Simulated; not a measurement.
Reaction (formal exchange of groups at the Se–C bond): `CC(O)[SeH]` + `[SeH][SiH]([SeH])[SeH]` → `[SeH][Si]([SeH])([SeH])[SeH]` + `CCO`

Gas-phase electronic energies from the program, PBE0-D4/def2-TZVP geometries. CBS: MP2 limit from def2 TZ/QZ plus the TZ coupled-cluster correction, frozen cores. DFT in def2-TZVPP. For Se outer-core shells are correlated without core-valence functions, which leaves a few kJ/mol of doubt a bond. Scalar relativity is left out up to krypton. One conformer a species, not always the lowest.

| species | PBE-D4 energy (Eh) |
| --- | --- |
| `CC(O)[SeH]` | -2556.10830 |
| `[SeH][SiH]([SeH])[SeH]` | -7495.43428 |
| `[SeH][Si]([SeH])([SeH])[SeH]` | -9896.67314 |
| `CCO` | -154.91192 |

Problem. Work out ΔE.

Solution. ΔE = (-9896.67314) + (-154.91192) − (-2556.10830) − (-7495.43428) = -0.04248 Eh = -1.16 eV. CCSD(T)/CBS gives -1.13 eV.

Largest T1 diagnostic among the species: 0.010.

The D4 term adds −0.09 eV with B3LYP and −0.05 eV with PBE0; it sums over pairs of atoms, weighted by their polarisabilities, and B3LYP, whose exchange is more repulsive, gets the larger term.

B3LYP here is the variant with VWN-RPA as its local correlation; programs differ in this.

Wall-clock times of runs on species here: PBE0-D4/def2-TZVP vibrational analysis (2 runs), 63 to 93 s each. They ran on 2 threads of AMD EPYC 7R13 (where recorded), plus one NVIDIA H100 GPU for one of the runs. Some shared hosts and GPUs; development build.
